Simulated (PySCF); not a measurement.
NMR parameters of Os(C5H4Me)(CO)2(SnCl3)

Os(C5H4Me)(CO)2(SnCl3), C8H7Cl3O2OsSn, point group C1.

Geometry:
```csv
atom,x (Å),y (Å),z (Å)
Os1,-0.072,0.035,-0.626
C2,0.775,0.829,1.333
C3,1.735,1.954,1.521
C4,-0.658,0.905,1.379
C5,-1.203,-0.406,1.290
C6,-0.102,-1.326,1.194
C7,1.099,-0.568,1.221
H8,2.682,1.760,1.000
H9,1.959,2.089,2.591
H10,1.321,2.897,1.139
H11,-1.234,1.826,1.462
H12,-2.260,-0.670,1.291
H13,-0.177,-2.410,1.101
H14,2.107,-0.977,1.162
C15,1.343,-0.149,-1.866
O16,2.250,-0.261,-2.559
C17,-0.846,1.395,-1.684
O18,-1.326,2.260,-2.263
Sn19,-1.466,-1.755,-1.900
Cl20,-0.802,-3.952,-1.304
Cl21,-3.726,-1.742,-1.187
Cl22,-1.563,-1.779,-4.251
```

GIAO calculations in PySCF on the PBE0-D3(BJ)/def2-SVP structure: isolated species, scalar relativity only through the core potential, equivalent atoms averaged; basis pcSseg-1 (def2-TZVP on Os, def2-TZVP on Sn).

**Question.** Give the isotropic shieldings (ppm) with PBE0, wB97X-D.

**Answer.** 
| atoms | environment | PBE0 | wB97X-D |
| --- | --- | --- | --- |
| Cl20/Cl21/Cl22 | chlorine bonded to Sn | 738 | 765 |
| O16/O18 | oxygen bonded to C | -62.3 | -65.7 |
| C15/C17 | carbon bonded to O, Os | -32.2 | -34.7 |
| C2 | carbon bonded to 3 C, Os | 84.7 | 85.6 |
| C4/C7 | carbon bonded to 2 C, Os, H | 90.8 | 90.6 |
| C5/C6 | carbon bonded to 2 C, Os, H | 95.3 | 95.7 |
| C3 | carbon bonded to C, 3 H | 168.3 | 168.5 |
| H12/H13 | hydrogen on a carbon bonded to 2 C, Os | 26.15 | 26.27 |
| H11/H14 | hydrogen on a carbon bonded to 2 C, Os | 26.28 | 26.40 |
| H8/H9/H10 | hydrogen on a carbon bonded to C | 29.17 | 29.32 |
| HOMO–LUMO gap (eV) | – | 5.23 | 8.55 |

**Question.** And the chemical shifts, against references computed in the same way?

**Answer.** 
```
         atoms  nucleus, reference   PBE0  wB97X-D
Cl20/Cl21/Cl22           ³⁵Cl, HCl    205      174
       O16/O18            ¹⁷O, H2O  396.9    398.9
       C15/C17            ¹³C, TMS  216.6    219.3
            C2            ¹³C, TMS   99.7     99.0
         C4/C7            ¹³C, TMS   93.7     94.0
         C5/C6            ¹³C, TMS   89.1     88.8
            C3            ¹³C, TMS   16.1     16.1
       H12/H13             ¹H, TMS   5.12     5.11
       H11/H14             ¹H, TMS   4.98     4.98
     H8/H9/H10             ¹H, TMS   2.09     2.06
```

**Question.** Which part of the shielding of Cl20/Cl21/Cl22 depends on the functional?

**Answer.** Diamagnetic: PBE0 1148, wB97X-D 1148 ppm; paramagnetic: PBE0 -410, wB97X-D -383 ppm. The diamagnetic part, set mainly by inner electrons, hardly moves; the paramagnetic part goes with low-lying magnetically allowed excitations and carries the spread.

Os, Sn is described by an effective core potential, so it has no shielding of its own here; spin–orbit effects on the atoms bonded to it, which can be large, are absent, and the values of these neighbours are rough. The averaged Cl atoms aren't alike in the static structure (σ from 725 to 764 ppm); the average presumes fast exchange among these sites. Unscaled 17O shifts of doubly bonded oxygen tend to come out too high, by tens of ppm or more. Experimental scales use liquid or dissolved standards, which lie at an offset from isolated H2O (liquid H2O: subtract about 36 ppm).

Time and hardware: of two timed runs behind this (inputs of 22 atoms), the shorter took 2.7 min of wall time and the longer 2.8 min, on 2 threads of Intel Xeon 6975P-C. The hosts were shared with other jobs, which can slow a run.
